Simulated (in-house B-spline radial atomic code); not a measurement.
Checks on a self-consistent run for Ac IV (Ac3+), [Xe] 4f14 5d10 6s2 (6p1/2)2 (6p3/2)3 7s1. Method: Dirac-Hartree-Fock, average of the jj configuration, Fermi nucleus of rms radius 5.66974 fm. Calculated with a radial B-spline atomic code at the basis-set limit.

| orbital | q | ε (Eh) | <1/r> | <r²> | small-component weight |
| --- | --- | --- | --- | --- | --- |
| 1s1/2 | 2 | -3952.12473 | 115.579 | 0.000287323 | 0.11786 |
| 2s1/2 | 2 | -736.31587 | 29.0299 | 0.00425378 | 0.027618 |
| 2p1/2 | 2 | -708.19988 | 28.94 | 0.00295889 | 0.027707 |
| 2p3/2 | 4 | -588.61992 | 21.9193 | 0.00412513 | 0.023745 |
| 3s1/2 | 2 | -187.28687 | 10.6086 | 0.0274545 | 0.0094483 |
| 3p1/2 | 2 | -174.57367 | 10.5039 | 0.0248056 | 0.0093867 |
| 3p3/2 | 4 | -146.96697 | 8.66112 | 0.0309448 | 0.0082408 |
| 3d3/2 | 4 | -126.74194 | 8.54354 | 0.0233998 | 0.0080957 |
| 3d5/2 | 6 | -121.09303 | 8.15839 | 0.0250447 | 0.0077995 |
| 4s1/2 | 2 | -48.87681 | 4.52371 | 0.128491 | 0.0033532 |
| 4p1/2 | 2 | -43.17229 | 4.41236 | 0.128984 | 0.003254 |
| 4p3/2 | 4 | -36.00713 | 3.80035 | 0.156315 | 0.0028452 |
| 4d3/2 | 4 | -26.82365 | 3.61005 | 0.157674 | 0.0026285 |
| 4d5/2 | 6 | -25.48441 | 3.47595 | 0.166685 | 0.0025197 |
| 4f5/2 | 6 | -13.39946 | 3.18089 | 0.165517 | 0.0021566 |
| 4f7/2 | 8 | -13.06598 | 3.13053 | 0.170189 | 0.002112 |
| 5s1/2 | 2 | -11.73587 | 1.95143 | 0.577541 | 0.00099695 |
| 5p1/2 | 2 | -9.49988 | 1.84171 | 0.635183 | 0.00091214 |
| 5p3/2 | 4 | -7.89134 | 1.6211 | 0.771038 | 0.00077718 |
| 5d3/2 | 4 | -4.50125 | 1.39712 | 1.00999 | 0.00060095 |
| 5d5/2 | 6 | -4.26008 | 1.34887 | 1.06953 | 0.00056932 |
| 6s1/2 | 2 | -2.73658 | 0.824472 | 2.83814 | 0.00023932 |
| 6p1/2 | 2 | -2.03700 | 0.739633 | 3.47393 | 0.00019741 |
| 6p3/2 | 3 | -1.75081 | 0.656634 | 4.26328 | 0.00016274 |
| 7s1/2 | 1 | -0.88865 | 0.359505 | 13.7333 | 5.53e-05 |

Electron-electron repulsion V_ee = 9160.9522 hartree.

(1) What total energy follows from the eigenvalues?

(2) Does the Dirac virial theorem hold?

(3) What diamagnetic shielding (Lamb formula) and susceptibility (Langevin formula) do the radii give?

Answers

(1) The eigenvalues count the repulsion twice, so E = Σqε - V_ee = -16599.418 - 9160.952 = -25760.371 hartree; the run printed -25760.371.

(2) For a point nucleus E = -2c²Σq·w, with w the small-component weight. Here Σq·w = 0.68539 and c = 137.0360, so the ratio E/(-2c²Σq·w) is 1.000732; the finite nucleus accounts for the departure from 1.

(3) σ = (α²/3)Σq<1/r> = 740.479/(3·137.036²) = 13144 ppm, and χ = -0.79199×10⁻⁶·Σq<r²> = -48.11×10⁻⁶ cm³/mol with Σq<r²> = 60.743 bohr². Both are non-relativistic formulas without the paramagnetism of open shells; for so heavy an element the full relativistic shielding is larger by tens of per cent and can be twice as large.

The calculation behind this needed 2.8 s (wall time) on one thread (processor not recorded).
